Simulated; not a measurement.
Cost and result for the atomization energy of CH4FNSi (`N=C(F)[SiH3]`) (8 atoms, 7 bonds).

The species carries charge 0 and has multiplicity 1. All single points use the PBE0-D4/def2-TZVP geometry. It is one conformer, not always the lowest. Program: an electronic-structure code. All runs use 2 threads of an Arm Neoverse V2 on a shared host. Times are those of one run each, without the atoms' runs, and a repeat can differ threefold. Electronic energies, without spin–orbit coupling; frozen cores. CCSD(T)/CBS adds CCSD(T) − MP2 in def2-TZVPP to the MP2 limit, and its time is that of the two runs behind it. T1 = 0.014. B3LYP takes the VWN-RPA correlation (the form of Gaussian; ORCA's B3LYP/G). HSE06 is the plane-wave form, built on full-range PBE exchange.

CCSD(T)/CBS is a level of theory with its own doubt, some kJ/mol a heavy atom from the limit and from the frozen cores, so smaller differences don't rank the functionals.

```tsv
level	functions	wall time	atomization (kcal/mol)	difference from CCSD(T)/CBS	per bond
revPBE-D4/def2-TZVPP	191	1.6 s	666.6	0.7	0.1
BLYP-D4/def2-TZVPP	191	1.8 s	673.8	7.9	1.1
CCSD(T)/def2-SVP	80	1.9 s	621.1	-44.8	-6.4
PBE-D4/def2-TZVPP (with forces)	191	2 s	684.9	19.0	2.7
HSE06-D4/def2-TZVPP	191	2.4 s	665.8	-0.1	0.0
B3LYP-D4/def2-TZVPP (with forces)	191	2.8 s	669.1	3.2	0.4
r2SCANh-D4/def2-TZVPP	191	3.9 s	659.9	-6.0	-0.9
B2PLYP/def2-TZVPP	191	3.9 s	660.3	-5.6	-0.8
PBE-QIDH/def2-TZVPP	191	4 s	656.3	-9.6	-1.4
ωB97M-V/def2-TZVPP (with forces)	191	8.5 s	670.0	4.1	0.6
MP2/def2-QZVPP	361	12 s	668.7	2.8	0.4
CCSD(T)/def2-TZVPP	191	46 s	645.3	-20.6	-2.9
CCSD(T)/CBS(def2)	–	58 s	665.9	0.0	0.0
```

The D4 term adds +5.0 kcal/mol with B3LYP and +2.6 kcal/mol with PBE0; it sums over pairs of atoms, weighted by their polarisabilities, and B3LYP, whose exchange is more repulsive, gets the larger term. From BLYP to BHLYP (50 % exact exchange), in def2-TZVPP and without D4, the atomization energy moves by −28.6 kcal/mol: exact exchange takes away binding that semilocal exchange gives to molecules. In def2-TZVPP, CCSD(T) changes the Hartree–Fock value by +187.4 kcal/mol (the triples alone add +12.3 kcal/mol) and MP2 changes it by +198.4 kcal/mol; breaking electron pairs costs correlation energy, which Hartree–Fock lacks.
